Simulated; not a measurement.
Program: an electronic-structure code.

input.yaml

```yaml
crystal:
  periodic: [false, false, false]
  atoms:
    - { symbol: Ga, position_ang: [-0.04355, -0.890849, 0.455456] }
    - { symbol: O, position_ang: [1.210988, -1.411045, -0.703945] }
    - { symbol: O, position_ang: [0.282066, -0.160594, 2.04437] }
    - { symbol: O, position_ang: [-1.734681, -1.244206, 0.055833] }
    - { symbol: H, position_ang: [0.595927, 1.223684, -1.411466] }
    - { symbol: P, position_ang: [-0.360548, 2.185417, -0.953413] }
    - { symbol: H, position_ang: [2.118278, -1.225261, -0.443857] }
    - { symbol: H, position_ang: [1.21198, -0.00579, 2.234445] }
    - { symbol: H, position_ang: [-1.824431, -1.697285, -0.788946] }
    - { symbol: H, position_ang: [-1.426158, 1.233134, -0.913184] }
    - { symbol: H, position_ang: [-0.02997, 1.992897, 0.424705] }
basis:
  gaussian: { orbitals: def2-SVP }
hamiltonian:
  xc: pbe0
neb:
  order_check: false
  images: 8
  f_tol: 0.05
  max_iterations: 8
  climbing: false
  final_atoms:
    - { symbol: Ga, position_ang: [-0.21129871, -0.14384666, 0.182391] }
    - { symbol: O, position_ang: [1.45433756, -0.86480133, -0.96015404] }
    - { symbol: O, position_ang: [1.07060517, -0.30418087, 1.48246236] }
    - { symbol: O, position_ang: [-1.37165978, -1.51022435, 0.2719506] }
    - { symbol: H, position_ang: [1.89869517, -0.1638804, -1.45490177] }
    - { symbol: P, position_ang: [-0.55889616, 1.95855781, -0.75182991] }
    - { symbol: H, position_ang: [1.8989501, -0.90345166, -0.07964948] }
    - { symbol: H, position_ang: [0.81431978, -0.84819039, 2.23428529] }
    - { symbol: H, position_ang: [-2.14931137, -1.42190405, -0.28661705] }
    - { symbol: H, position_ang: [-1.90529516, 1.68327835, -1.1437154] }
    - { symbol: H, position_ang: [-0.9405456, 2.51874553, 0.50577639] }
  initial_path: idpp
  optimiser: bfgs
```

Launched with:

```bash
$ dft run input.yaml --threads 4 --pin off --max-ram 5120MiB --backend cpu --events-out ev --progress --plain --runs-dir out
```

Task: What happens when this is run?

Result: The input was rejected before any iteration.

```
Error: YAML parse error: error: line 38 column 14: unknown variant `bfgs`, expected one of quadratic_models, fire, lbfgs
  --> <input>:38:14
   |
36 |     - { symbol: H, position_ang: [-0.9405456, 2.51874553, 0.50577639] }
37 |   initial_path: idpp
38 |   optimiser: bfgs
   |              ^ unknown variant `bfgs`, expected one of quadratic_models, fire, lbfgs
```

The PBE0/def2-SVP path search behind this (11 atoms in its input) lasted 0.03 s of wall time on 4 threads of Arm Neoverse N1. The host was shared, so the time is rough. The program was a development build.
